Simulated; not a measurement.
The numbers below are computed, except where a source is named.
All-electron atom: No III in [Rn] 5f13 7p1 (not the ground configuration). Level of theory: scalar-relativistic Kohn-Sham, r2SCAN, spin-polarised, spherical densities, finite nucleus; open shells are filled with parallel spins first (spin-orbit coupling, left out, can overturn this in heavy ions); meta-GGA in the generalised Kohn-Sham scheme; Fermi nuclear charge, rms radius 5.9 fm (estimated from 0.836 A^(1/3) + 0.57 fm) (a radial shooting solver on a logarithmic mesh with Libxc functionals).

Unscreened Slater integrals over Kohn-Sham orbitals (hartree). They are taken over the spin-up orbitals.

F0(7p,7p): 0.22521
F2(7p,7p): 0.12713
F0(7p,5f): 0.28783
F2(7p,5f): 0.044512
G2(7p,5f): 0.011319
G4(7p,5f): 0.010093
F0(7p,6p): 0.27955
F2(7p,6p): 0.067526
G0(7p,6p): 0.011693
G2(7p,6p): 0.016191
F0(7p,6s): 0.28481
G1(7p,6s): 0.021303
F0(5f,5f): 0.90750
F2(5f,5f): 0.44985
F4(5f,5f): 0.29408
F6(5f,5f): 0.21614
F0(5f,6p): 0.68794
F2(5f,6p): 0.29230
G2(5f,6p): 0.17839
G4(5f,6p): 0.13335
F0(5f,6s): 0.80646
G3(5f,6s): 0.23956
F0(6p,6p): 0.59907
F2(6p,6p): 0.32786
F0(6p,6s): 0.65897
G1(6p,6s): 0.40000
F0(6s,6s): 0.75147

Derived for the open shells (J is the average intra-shell exchange parameter used in DFT+U). 5f: F4/F2 = 0.654, F6/F2 = 0.480, J = (286 F2 + 195 F4 + 250 F6)/6435 = 0.03730 hartree. 7p: J = F2/5 = 0.02543 hartree.

The calculation behind this took 0.41 s (wall time) on one thread (processor not recorded).
